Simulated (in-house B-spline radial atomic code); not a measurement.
Ionisation energies along the 48-electron series, configuration [Kr] 4d10 4f2, as differences of self-consistent energies. Dirac energy differences include first-order Breit, QED and recoil terms. NIST's values go from ground level to ground level; the uncertainty of those that are theory runs from under 0.1 % in few-electron ions to several per cent in heavy many-electron ones. Computed with a radial B-spline atomic code at the basis-set limit: Dirac-Hartree-Fock, average of the configuration, finite nuclei.

```
  ion  configuration after  ionisation energy (eV)  IE/(q+1)² (eV)  Breit and QED recoil part (eV)  tabulated value (eV)  computed minus tabulated (eV)
At37+        [Kr] 4d10 4f1                  1556.5          1.0779                       -0.041048                  1590                          -33.5
Rn38+        [Kr] 4d10 4f1                  1633.2          1.0738                        -0.06267                  1660                          -26.8
Fr39+        [Kr] 4d10 4f1                       ?               ?                               ?                     ?                              ?
Ra40+        [Kr] 4d10 4f1                  1791.7          1.0659                        -0.11058                  1820                          -28.3
Ac41+        [Kr] 4d10 4f1                  1873.6          1.0621                        -0.13694                  1900                          -26.4
Th42+        [Kr] 4d10 4f1                  1957.1          1.0585                        -0.16501                  1980                          -22.9
Pa43+        [Kr] 4d10 4f1                       ?               ?                               ?                     ?                              ?
 U44+        [Kr] 4d10 4f1                       ?               ?                               ?                     ?                              ?
Np45+        [Kr] 4d10 4f1                  2218.1          1.0482                        -0.25944                  2230                          -11.9
Pu46+        [Kr] 4d10 4f1                  2308.5           1.045                        -0.29455                  2310                           -1.5
Am47+        [Kr] 4d10 4f1                  2400.6          1.0419                        -0.33147                  2410                           -9.4
Cm48+        [Kr] 4d10 4f1                  2494.4          1.0389                        -0.37019                  2490                            4.4
```

Task: Fill in the row of Fr39+.

Result: ionisation energy (eV): 1711.6; IE/(q+1)² (eV): 1.0698; Breit and QED recoil part (eV): -0.085829; tabulated value (eV): 1740; computed minus tabulated (eV): -28.4.

Task: Fill in the row of Pa43+.

Result: ionisation energy (eV): 2042.4; IE/(q+1)² (eV): 1.055; Breit and QED recoil part (eV): -0.19471; tabulated value (eV): 2060; computed minus tabulated (eV): -17.6.

Task: Fill in the row of U44+.

Result: ionisation energy (eV): 2129.4; IE/(q+1)² (eV): 1.0515; Breit and QED recoil part (eV): -0.22624; tabulated value (eV): 2140; computed minus tabulated (eV): -10.6.

Where a p, d or f electron is removed, the computed value is a mean over both j, so part of the spin-orbit splitting enters the gap to the tabulated one, beside averaging over terms, missing correlation and the tabulated value's own uncertainty.

Cost: 24 timed runs behind this took 0.56 to 1.5 s of wall time each (median 0.81 s), on one thread (processor not recorded).
